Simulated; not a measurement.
`C=CC#[C][GaH2]` + `[NH2][Ga]([F])[F]` → `[F][Ga]([F])[NH][GaH2]` + `C#CC=C` at 298.15 K and 1 bar (ligand exchange at a Ga–C bond).

Computed with an electronic-structure code on PBE0-D4/def2-TZVP structures; ΔE is electronic, products minus reactants. CBS: MP2 limit from def2 TZ/QZ plus the TZ coupled-cluster correction, frozen cores. For Ga outer-core shells are correlated without core-valence functions, which leaves a few kJ/mol of doubt a bond. Scalar relativity is left out up to krypton. One conformer a species, not always the lowest.

| species | CCSD(T)/CBS energy (Eh) | H − E (kJ/mol) | S (J/(mol·K)) |
| --- | --- | --- | --- |
| `C=CC#[C][GaH2]` | -2079.06629 | 193.6 | 358.5 |
| `[NH2][Ga]([F])[F]` | -2179.54122 | 95.5 | 322.2 |
| `[F][Ga]([F])[NH][GaH2]` | -4104.09173 | 112.0 | 383.6 |
| `C#CC=C` | -154.52327 | 175.1 | 276.9 |

H − E and S are ideal-gas, rigid-rotor, harmonic terms from PBE0-D4/def2-TZVP, for one conformer and one mirror image of each species. 1 Eh = 2625.50 kJ/mol, R = 8.31446 J/(mol·K).

Question: By hand: ΔE, ΔH, ΔS and ΔG.

Answer: ΔE = (-4104.09173) + (-154.52327) − (-2079.06629) − (-2179.54122) = -0.00749 Eh = -19.7 kJ/mol. Δ(H − E) = 112.0 + 175.1 − 193.6 − 95.5 = -2.0, so ΔH = -21.7 kJ/mol. ΔS = 383.6 + 276.9 − 358.5 − 322.2 = -20.2 J/(mol·K). ΔG = -21.7 − 298.15 × (-20.2)/1000 = -15.7 kJ/mol.

Question: By hand: the equilibrium constant, and the temperature at which ΔG would vanish if ΔH and ΔS stayed fixed.

Answer: log₁₀ K = −ΔG/(RT ln 10) = 2.8. ΔG = 0 at ΔH/ΔS = 1074 K.

ΔH outweighs TΔS. A doubt of 5 kJ/mol in ΔE shifts log₁₀ K by 0.9 here. Other conformers and mirror images would add mixing entropy, several J/(mol·K) or more a flexible species. Modes under 60 cm⁻¹, often nearly free rotors, make the harmonic entropy too high. These are equilibria of isolated gas molecules and say nothing of rates. Largest T1 diagnostic: 0.014 (customary marks: 0.02 for closed shells, 0.045 for open ones).

Wall times of runs on species here (6 to 10 atoms): PBE0-D4/def2-TZVP relaxation (4 runs), 6.5 to 69 s each; PBE0-D4/def2-TZVP vibrational analysis (4 runs), 33 s to 2.3 min each. They ran on 2 to 4 threads of Arm Neoverse V2 or Intel Xeon Platinum 8581C (where recorded). Some hosts were shared, and the program was a development build.
